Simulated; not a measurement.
# Nudged elastic band run: AlH$_{7}$O$_{3}$Si

Input:

```yaml
crystal:
  periodic: [false, false, false]
  atoms:
    - { symbol: Al, position_ang: [0.35548, -1.116426, 0.334169] }
    - { symbol: O, position_ang: [1.321247, -1.895721, -0.829039] }
    - { symbol: O, position_ang: [0.995834, -0.764123, 1.870974] }
    - { symbol: O, position_ang: [-1.341337, -0.985034, 0.122235] }
    - { symbol: H, position_ang: [0.600301, 0.722155, -0.618388] }
    - { symbol: Si, position_ang: [-0.497665, 1.761609, -0.554822] }
    - { symbol: H, position_ang: [0.984144, -2.237266, -1.658742] }
    - { symbol: H, position_ang: [1.899365, -0.970899, 2.114282] }
    - { symbol: H, position_ang: [-1.933631, -0.854033, 0.865564] }
    - { symbol: H, position_ang: [-1.516968, 1.456451, -1.590204] }
    - { symbol: H, position_ang: [-1.059151, 1.836122, 0.818907] }
    - { symbol: H, position_ang: [0.192381, 3.047267, -0.874936] }
basis:
  gaussian: { orbitals: def2-SVP }
hamiltonian:
  xc: pbe0
neb:
  order_check: false
  images: 7
  f_tol: 0.03
  max_iterations: 56
  final_atoms:
    - { symbol: Al, position_ang: [0.08650734, -0.34379079, 0.51067172] }
    - { symbol: O, position_ang: [1.09998941, -1.09999407, -1.04445419] }
    - { symbol: O, position_ang: [1.08369762, -0.34054147, 1.9046125] }
    - { symbol: O, position_ang: [-0.92517039, -1.73691994, 0.1672116] }
    - { symbol: H, position_ang: [1.15733202, -0.58540188, -1.8597002] }
    - { symbol: Si, position_ang: [-0.57411344, 1.88845791, -0.23901857] }
    - { symbol: H, position_ang: [0.42540169, -1.80407303, -1.16791996] }
    - { symbol: H, position_ang: [1.43509361, -1.12390624, 2.32968214] }
    - { symbol: H, position_ang: [-1.62699557, -2.1041042, 0.70548651] }
    - { symbol: H, position_ang: [-1.54130827, 1.84607492, -1.39002547] }
    - { symbol: H, position_ang: [-1.22135491, 2.72264771, 0.82531475] }
    - { symbol: H, position_ang: [0.60092089, 2.68165309, -0.74186084] }
  initial_path:
    images:
      - { positions_ang: [[0.35548, -1.116426, 0.334169], [1.321247, -1.895721, -0.829039], [0.995834, -0.764123, 1.870974], [-1.341337, -0.985034, 0.122235], [0.600301, 0.722155, -0.618388], [-0.497665, 1.761609, -0.554822], [0.984144, -2.237266, -1.658742], [1.899365, -0.970899, 2.114282], [-1.933631, -0.854033, 0.865564], [-1.516968, 1.456451, -1.590204], [-1.059151, 1.836122, 0.818907], [0.192381, 3.047267, -0.874936]] }
      - { positions_ang: [[0.28528853, -1.03025759, 0.43001143], [1.25675287, -1.70322969, -0.92018125], [1.04810789, -0.73676204, 1.87904383], [-1.35787561, -1.11124137, 0.26283489], [0.57224537, 0.53487261, -0.68477606], [-0.45361755, 1.72622141, -0.53936074], [0.92101606, -2.05646722, -1.74413883], [1.90268852, -0.89537545, 2.21787668], [-2.00802442, -1.12634656, 0.84307853], [-1.45042376, 1.50424205, -1.60371691], [-1.05278096, 1.9801319, 0.74436916], [0.33662306, 2.91431395, -0.88504073]] }
      - { positions_ang: [[0.21509705, -0.94408919, 0.52585387], [1.19225874, -1.51073837, -1.01132351], [1.10038177, -0.70940109, 1.88711366], [-1.37441423, -1.23744873, 0.40343479], [0.54418975, 0.34759023, -0.75116413], [-0.4095701, 1.69083382, -0.52389948], [0.85788812, -1.87566844, -1.82953565], [1.90601204, -0.81985191, 2.32147136], [-2.08241785, -1.39866012, 0.82059307], [-1.38387952, 1.5520331, -1.61722983], [-1.04641092, 2.1241418, 0.66983131], [0.48086513, 2.7813609, -0.89514546]] }
      - { positions_ang: [[0.14490558, -0.85792078, 0.6216963], [1.12776461, -1.31824706, -1.10246576], [1.15265566, -0.68204013, 1.89518349], [-1.39095284, -1.3636561, 0.54403468], [0.51613412, 0.16030784, -0.81755219], [-0.36552265, 1.65544623, -0.50843822], [0.79476019, -1.69486966, -1.91493248], [1.90933557, -0.74432836, 2.42506604], [-2.15681127, -1.67097368, 0.7981076], [-1.31733528, 1.59982416, -1.63074274], [-1.04004089, 2.26815169, 0.59529347], [0.62510719, 2.64840786, -0.90525019]] }
      - { positions_ang: [[0.07471411, -0.77175237, 0.71753874], [1.06327048, -1.12575574, -1.19360801], [1.20492955, -0.65467917, 1.90325332], [-1.40749145, -1.48986347, 0.68463457], [0.4880785, -0.02697455, -0.88394025], [-0.3214752, 1.62005863, -0.49297696], [0.73163225, -1.51407088, -2.00032931], [1.91265909, -0.66880482, 2.52866072], [-2.23120469, -1.94328725, 0.77562213], [-1.25079104, 1.64761521, -1.64425565], [-1.03367085, 2.41216159, 0.52075563], [0.76934926, 2.51545481, -0.91535492]] }
      - { positions_ang: [[0.07766242, -0.66476198, 0.66582198], [1.07245021, -1.11931532, -1.15631956], [1.17462157, -0.57614475, 1.90359311], [-1.28691119, -1.55162758, 0.55527883], [0.65539188, -0.16658138, -1.12788024], [-0.38463476, 1.68715845, -0.42948736], [0.65507461, -1.58657141, -1.79222697], [1.79326772, -0.78258017, 2.47891607], [-2.08015241, -1.98349149, 0.75808823], [-1.32342035, 1.69723013, -1.5806981], [-1.08059186, 2.48978312, 0.59689541], [0.72724216, 2.55700438, -0.8719814]] }
      - { positions_ang: [[0.08061072, -0.55777158, 0.61410523], [1.08162995, -1.1128749, -1.1190311], [1.14431358, -0.49761032, 1.90393291], [-1.16633092, -1.6133917, 0.42592309], [0.82270526, -0.30618822, -1.37182023], [-0.44779432, 1.75425827, -0.36599776], [0.57851697, -1.65907195, -1.58412463], [1.67387635, -0.89635553, 2.42917143], [-1.92910013, -2.02369573, 0.74055432], [-1.39604966, 1.74684506, -1.51714056], [-1.12751288, 2.56740465, 0.67303519], [0.68513507, 2.59855395, -0.82860788]] }
      - { positions_ang: [[0.08355903, -0.45078119, 0.56238848], [1.09080968, -1.10643448, -1.08174264], [1.1140056, -0.4190759, 1.90427271], [-1.04575066, -1.67515582, 0.29656734], [0.99001864, -0.44579505, -1.61576021], [-0.51095388, 1.82135809, -0.30250817], [0.50195933, -1.73157249, -1.3760223], [1.55448498, -1.01013088, 2.37942679], [-1.77804785, -2.06389997, 0.72302042], [-1.46867896, 1.79645999, -1.45358301], [-1.17443389, 2.64502618, 0.74917497], [0.64302798, 2.64010352, -0.78523436]] }
      - { positions_ang: [[0.08650734, -0.34379079, 0.51067172], [1.09998941, -1.09999407, -1.04445419], [1.08369762, -0.34054147, 1.9046125], [-0.92517039, -1.73691994, 0.1672116], [1.15733202, -0.58540188, -1.8597002], [-0.57411344, 1.88845791, -0.23901857], [0.42540169, -1.80407303, -1.16791996], [1.43509361, -1.12390624, 2.32968214], [-1.62699557, -2.1041042, 0.70548651], [-1.54130827, 1.84607492, -1.39002547], [-1.22135491, 2.72264771, 0.82531475], [0.60092089, 2.68165309, -0.74186084]] }
```

Launched with:

```bash
$ dft run input.yaml --threads 2 --pin off --max-ram 3072MiB --backend cpu --events-out ev --progress --plain --runs-dir out
```

Output, in part (warnings, iteration lines, the closing report on the highest movable image, with atoms numbered from 0):

```
NEB end point (image 0): max|allowed force component| = 2.573e-2 eV/Å (the criterion of neb.relax_end_points is 1.000e-2)
NEB end point (image 8): max|allowed force component| = 1.901e-2 eV/Å (the criterion of neb.relax_end_points is 1.000e-2)
NEB iter   1: max|band force component| = 8.652e0 eV/Å  barrier→ = 2.3627 eV  barrier← = 2.1100 eV  Δτ_max = 0.2000 Å  (218 SCF iters)
NEB iter   2: max|band force component| = 2.205e0 eV/Å  barrier→ = 1.6959 eV  barrier← = 1.4432 eV  Δτ_max = 0.1998 Å  (194 SCF iters)
NEB iter   3: max|band force component| = 3.139e0 eV/Å  barrier→ = 1.6846 eV  barrier← = 1.4319 eV  Δτ_max = 0.0996 Å  (186 SCF iters)
NEB iter   4: max|band force component| = 5.609e-1 eV/Å  barrier→ = 1.5356 eV  barrier← = 1.2829 eV  Δτ_max = 0.1087 Å  (175 SCF iters)
NEB iter   5: max|band force component| = 4.059e-1 eV/Å  barrier→ = 1.5368 eV  barrier← = 1.2841 eV  CI = image 4  Δτ_max = 0.1865 Å  (166 SCF iters)
NEB iter   6: max|band force component| = 4.546e-1 eV/Å  barrier→ = 1.5136 eV  barrier← = 1.2609 eV  CI = image 4  Δτ_max = 0.0949 Å  (184 SCF iters)
NEB iter   7: max|band force component| = 3.711e-1 eV/Å  barrier→ = 1.4971 eV  barrier← = 1.2444 eV  CI = image 4  Δτ_max = 0.0927 Å  (176 SCF iters)
NEB iter   8: max|band force component| = 2.485e-1 eV/Å  barrier→ = 1.4851 eV  barrier← = 1.2323 eV  CI = image 4  Δτ_max = 0.0958 Å  (170 SCF iters)
NEB iter   9: max|band force component| = 3.108e-1 eV/Å  barrier→ = 1.4686 eV  barrier← = 1.2159 eV  CI = image 4  Δτ_max = 0.0937 Å  (169 SCF iters)
NEB iter  10: max|band force component| = 2.984e-1 eV/Å  barrier→ = 1.4521 eV  barrier← = 1.1994 eV  CI = image 4  Δτ_max = 0.0946 Å  (173 SCF iters)
NEB iter  11: max|band force component| = 3.444e-1 eV/Å  barrier→ = 1.4326 eV  barrier← = 1.1799 eV  CI = image 4  Δτ_max = 0.0945 Å  (175 SCF iters)
NEB iter  12: max|band force component| = 3.883e-1 eV/Å  barrier→ = 1.3927 eV  barrier← = 1.1400 eV  CI = image 4  Δτ_max = 0.0468 Å  (174 SCF iters)
NEB iter  13: max|band force component| = 2.888e-1 eV/Å  barrier→ = 1.3796 eV  barrier← = 1.1268 eV  CI = image 4  Δτ_max = 0.0467 Å  (165 SCF iters)
NEB iter  14: max|band force component| = 2.911e-1 eV/Å  barrier→ = 1.3658 eV  barrier← = 1.1131 eV  CI = image 4  Δτ_max = 0.0930 Å  (164 SCF iters)
NEB iter  15: max|band force component| = 3.419e-1 eV/Å  barrier→ = 1.3477 eV  barrier← = 1.0950 eV  CI = image 4  Δτ_max = 0.0906 Å  (172 SCF iters)
NEB iter  16: max|band force component| = 3.411e-1 eV/Å  barrier→ = 1.3352 eV  barrier← = 1.0824 eV  CI = image 4  Δτ_max = 0.0917 Å  (172 SCF iters)
NEB iter  17: max|band force component| = 3.310e-1 eV/Å  barrier→ = 1.3268 eV  barrier← = 1.0741 eV  CI = image 4  Δτ_max = 0.0950 Å  (169 SCF iters)
NEB iter  18: max|band force component| = 1.890e-1 eV/Å  barrier→ = 1.3210 eV  barrier← = 1.0683 eV  CI = image 4  Δτ_max = 0.1831 Å  (170 SCF iters)
NEB iter  19: max|band force component| = 2.879e-1 eV/Å  barrier→ = 1.3161 eV  barrier← = 1.0634 eV  CI = image 4  Δτ_max = 0.0915 Å  (169 SCF iters)
NEB iter  20: max|band force component| = 2.726e-1 eV/Å  barrier→ = 1.3095 eV  barrier← = 1.0568 eV  CI = image 4  Δτ_max = 0.0924 Å  (166 SCF iters)
NEB iter  21: max|band force component| = 1.725e-1 eV/Å  barrier→ = 1.3023 eV  barrier← = 1.0496 eV  CI = image 4  Δτ_max = 0.0916 Å  (164 SCF iters)
NEB iter  22: max|band force component| = 2.281e-1 eV/Å  barrier→ = 1.2958 eV  barrier← = 1.0431 eV  CI = image 4  Δτ_max = 0.0460 Å  (165 SCF iters)
NEB iter  23: max|band force component| = 1.279e-1 eV/Å  barrier→ = 1.2906 eV  barrier← = 1.0379 eV  CI = image 4  Δτ_max = 0.0457 Å  (167 SCF iters)
NEB iter  24: max|band force component| = 1.245e-1 eV/Å  barrier→ = 1.2862 eV  barrier← = 1.0335 eV  CI = image 4  Δτ_max = 0.0230 Å  (166 SCF iters)
NEB iter  25: max|band force component| = 8.288e-2 eV/Å  barrier→ = 1.2837 eV  barrier← = 1.0310 eV  CI = image 4  Δτ_max = 0.0458 Å  (164 SCF iters)
NEB iter  26: max|band force component| = 5.962e-2 eV/Å  barrier→ = 1.2820 eV  barrier← = 1.0293 eV  CI = image 4  Δτ_max = 0.0458 Å  (165 SCF iters)
NEB iter  27: max|band force component| = 6.810e-2 eV/Å  barrier→ = 1.2810 eV  barrier← = 1.0283 eV  CI = image 4  Δτ_max = 0.0457 Å  (165 SCF iters)
NEB iter  28: max|band force component| = 6.864e-2 eV/Å  barrier→ = 1.2804 eV  barrier← = 1.0276 eV  CI = image 4  Δτ_max = 0.0229 Å  (164 SCF iters)
NEB iter  29: max|band force component| = 8.973e-2 eV/Å  barrier→ = 1.2800 eV  barrier← = 1.0273 eV  CI = image 4  Δτ_max = 0.0459 Å  (165 SCF iters)
NEB iter  30: max|band force component| = 8.855e-2 eV/Å  barrier→ = 1.2799 eV  barrier← = 1.0272 eV  CI = image 4  Δτ_max = 0.0458 Å  (168 SCF iters)
NEB iter  31: max|band force component| = 1.880e-1 eV/Å  barrier→ = 1.2798 eV  barrier← = 1.0271 eV  CI = image 4  Δτ_max = 0.0230 Å  (162 SCF iters)
NEB iter  32: max|band force component| = 7.983e-2 eV/Å  barrier→ = 1.2798 eV  barrier← = 1.0271 eV  CI = image 4  Δτ_max = 0.0458 Å  (157 SCF iters)
NEB iter  33: max|band force component| = 8.577e-2 eV/Å  barrier→ = 1.2798 eV  barrier← = 1.0270 eV  CI = image 4  Δτ_max = 0.0913 Å  (166 SCF iters)
NEB iter  34: max|band force component| = 8.829e-2 eV/Å  barrier→ = 1.2797 eV  barrier← = 1.0270 eV  CI = image 4  Δτ_max = 0.0916 Å  (163 SCF iters)
NEB iter  35: max|band force component| = 8.768e-2 eV/Å  barrier→ = 1.2797 eV  barrier← = 1.0270 eV  CI = image 4  Δτ_max = 0.0458 Å  (153 SCF iters)
NEB iter  36: max|band force component| = 7.890e-2 eV/Å  barrier→ = 1.2797 eV  barrier← = 1.0270 eV  CI = image 4  Δτ_max = 0.0459 Å  (159 SCF iters)
NEB iter  37: max|band force component| = 8.774e-2 eV/Å  barrier→ = 1.2797 eV  barrier← = 1.0270 eV  CI = image 4  Δτ_max = 0.0441 Å  (154 SCF iters)
NEB iter  38: max|band force component| = 7.502e-2 eV/Å  barrier→ = 1.2797 eV  barrier← = 1.0270 eV  CI = image 4  Δτ_max = 0.0917 Å  (155 SCF iters)
NEB iter  39: max|band force component| = 1.074e-1 eV/Å  barrier→ = 1.2797 eV  barrier← = 1.0270 eV  CI = image 4  Δτ_max = 0.0458 Å  (149 SCF iters)
NEB iter  40: max|band force component| = 6.398e-2 eV/Å  barrier→ = 1.2797 eV  barrier← = 1.0270 eV  CI = image 4  Δτ_max = 0.0459 Å  (141 SCF iters)
NEB iter  41: max|band force component| = 8.119e-2 eV/Å  barrier→ = 1.2797 eV  barrier← = 1.0270 eV  CI = image 4  Δτ_max = 0.0229 Å  (147 SCF iters)
NEB iter  42: max|band force component| = 1.128e-1 eV/Å  barrier→ = 1.2797 eV  barrier← = 1.0270 eV  CI = image 4  Δτ_max = 0.0115 Å  (146 SCF iters)
NEB iter  43: max|band force component| = 3.504e-2 eV/Å  barrier→ = 1.2797 eV  barrier← = 1.0270 eV  CI = image 4  Δτ_max = 0.0229 Å  (135 SCF iters)
NEB iter  44: max|band force component| = 2.425e-2 eV/Å  barrier→ = 1.2797 eV  barrier← = 1.0270 eV  CI = image 4  Δτ_max = 0.0000 Å  (311 SCF iters)
Total energy: -20709.85908022 eV, -761.0732835512 hartree
Atom 0 at     0.091579    -0.834342     0.470621 Å, force    -0.000102    -0.000025     0.000181 eV/Å
Atom 1 at     0.978523    -1.172994    -1.093868 Å, force     0.000062    -0.000090     0.000034 eV/Å
Atom 2 at     0.973325    -0.626359     1.905885 Å, force     0.000216     0.000025    -0.000650 eV/Å
Atom 3 at    -1.392769    -1.665523     0.435058 Å, force     0.000064    -0.000015    -0.000012 eV/Å
Atom 4 at     0.508239    -0.002217    -1.131604 Å, force    -0.000058    -0.000040     0.000057 eV/Å
Atom 5 at    -0.246872     1.620194    -0.540396 Å, force     0.000006    -0.000054    -0.000052 eV/Å
Atom 6 at     0.560967    -1.773485    -1.728105 Å, force     0.000004     0.000077    -0.000011 eV/Å
Atom 7 at     1.805824    -0.167846     2.018178 Å, force    -0.000168     0.000028     0.000458 eV/Å
Atom 8 at    -1.961100    -1.785321     1.197195 Å, force    -0.000062     0.000038    -0.000072 eV/Å
Atom 9 at    -0.990430     1.992133    -1.786097 Å, force    -0.000059    -0.000045     0.000080 eV/Å
Atom 10 at    -1.206045     1.828546     0.598595 Å, force     0.000076     0.000052     0.000114 eV/Å
Atom 11 at     0.878759     2.587316    -0.345461 Å, force     0.000022     0.000049    -0.000127 eV/Å
Dipole moment:     0.101190    -0.155727    -0.158784 e Å
```

It converged. Beside the main top the profile has a ripple of under 15 meV (maxima at images 2, 4), which may be a very shallow well or noise. A structure lower than the last end lies on the path between it and the top, so the climb from that side starts below the end, which may itself be a saddle point or a shallow side well. Neighbouring images differ by up to 1.2 eV, so the band resolves the path poorly. A vibrational analysis at the climbing image gives one clearly imaginary mode, 1202i cm⁻¹: a first-order saddle point. The orbitals stay closed-shell, which can raise the energy where a bond breaks towards radicals; this wasn't checked here.

Final band (atoms are numbered from 1 in the order of the input):

```
image  path coordinate (Å)  energy (eV)  H5–Si6 (Å)  O2–H5 (Å)
    0                 0.00         0.00        1.51       2.72
    1                 1.34         0.02        1.51       2.69
    2                 2.69         0.05        1.51       3.02
    3                 4.03         0.04        1.51       2.48
    4                 5.38         1.28        1.88       1.26
    5                 6.94         0.27        3.11       0.97
    6                 8.51         0.26        3.43       0.97
    7                10.09         0.25        3.38       0.97
    8                11.66         0.25        3.43       0.97
```

Time of the run: 13 min on 2 threads of Arm Neoverse V2, on a shared host, peak memory 0.26 GiB.
